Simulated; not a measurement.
Program: an electronic-structure code. Geometries: PBE0-D4/def2-TZVP. ΔE: electronic, gas phase. CBS: MP2 limit from def2 TZ/QZ plus the TZ coupled-cluster correction, frozen cores. DFT in def2-TZVPP. B3LYP here is the variant with VWN-RPA as its local correlation; programs differ in this. Elements past krypton have def2 core potentials. For Sn outer-core shells are correlated without core-valence functions, which leaves a few kJ/mol of doubt a bond. Each species was taken in one conformer, which may not be the lowest.

Reaction (substitution at a C–C bond): `SCCCS` + `[OH][SnH3]` → `SC[O][SnH3]` + `CCS`

`SCCCS`:

Z-matrix (Å, degrees):
```
C
C 1 1.520
S 1 1.815 2 115.0
H 1 1.091 2 110.8 3 -123.9
H 1 1.094 2 110.6 3 117.8
C 2 1.516 1 113.3 3 -64.2
H 2 1.095 1 108.8 3 174.2
H 2 1.095 1 109.4 3 58.4
H 3 1.343 1 96.6 2 -66.1
S 6 1.810 2 113.9 1 -179.0
H 6 1.094 2 110.3 1 -61.9
H 6 1.091 2 111.0 1 56.6
H 10 1.343 6 96.8 2 -67.7
```

`[OH][SnH3]`:

```xyz
6

O     0.905   -1.166   -0.274
Sn   -0.374    0.254    0.200
H     1.568   -0.883   -0.907
H    -1.177    0.758   -1.222
H     0.491    1.551    0.901
H    -1.412   -0.515    1.303
```

`SC[O][SnH3]`:

```xyz
10

S    -0.230   -0.194   -1.964
C    -0.291    1.126   -0.702
O     0.370    0.837    0.471
Sn    0.110   -0.942    1.326
H     1.097   -0.137   -2.169
H     0.134    2.035   -1.135
H    -1.370    1.285   -0.563
H     1.205   -2.064    0.664
H     0.499   -0.564    2.941
H    -1.525   -1.384    1.130
```

`CCS`:

Z-matrix (Å, degrees):
```
C
C 1 1.514
H 1 1.094 2 110.6
H 1 1.091 2 111.0 3 120.4
H 1 1.093 2 111.0 3 -119.6
S 2 1.813 1 114.1 3 -177.2
H 2 1.092 1 111.5 3 58.7
H 2 1.093 1 110.8 3 -60.2
H 6 1.343 2 96.8 1 -62.2
```

| level | ΔE (kJ/mol) | difference from CCSD(T)/CBS |
| --- | --- | --- |
| PBE-D4 | 22.0 | -10.2 |
| r2SCAN-D4 | 23.0 | -9.2 |
| PBE0-D4 | 27.3 | -4.9 |
| ωB97X-V | 27.9 | -4.3 |
| ωB97M-V | 29.0 | -3.2 |
| PBE | 22.1 | -10.1 |
| r2SCAN | 22.5 | -9.7 |
| PBE0 | 27.3 | -4.9 |
| B3LYP | 23.3 | -8.9 |
| HF/def2-TZVPP | 28.0 | -4.2 |
| MP2/def2-TZVPP | 36.6 | 4.4 |
| SCS-MP2/def2-TZVPP | 33.9 | 1.7 |
| CCSD/def2-TZVPP | 33.1 | 0.9 |
| CCSD(T)/def2-TZVPP | 31.8 | -0.4 |
| HF/CBS(def2) | 28.2 | -4.0 |
| MP2/CBS(def2) | 37.0 | 4.8 |
| CCSD(T)/CBS | 32.2 | 0 |

Largest T1 diagnostic among the species: 0.014.

In def2-TZVPP, CCSD(T) changes the Hartree–Fock value by +3.9 kJ/mol (the triples alone add −1.3 kJ/mol) and MP2 changes it by +8.7 kJ/mol. From PBE to PBE0 (25 % exact exchange), in def2-TZVPP and without D4, ΔE moves by +5.1 kJ/mol.

CCSD(T)/CBS has its own doubt, a few kJ/mol and more with outer-core shells, so smaller differences from it don't rank the levels.

Wall-clock times of runs on species here (6 to 13 atoms): PBE-D4/def2-TZVPP single point (4 runs), 0.8 to 2.5 s each; r2SCAN-D4/def2-TZVPP single point (4 runs), 1.5 to 4.8 s each; B97M-V/def2-TZVPP single point (3 runs), 2.5 to 5 s each; wB97M-V/def2-TZVPP single point (4 runs), 3.2 to 12 s each; PBE0-D4/def2-TZVP relaxation (4 runs), 5.5 to 28 s each; PBE0-D4/def2-TZVP vibrational analysis (3 runs), 21 s to 2 min each. They ran on 4 threads of various Arm Neoverse and Intel Xeon processors. The hosts were shared, and the program was a development build.
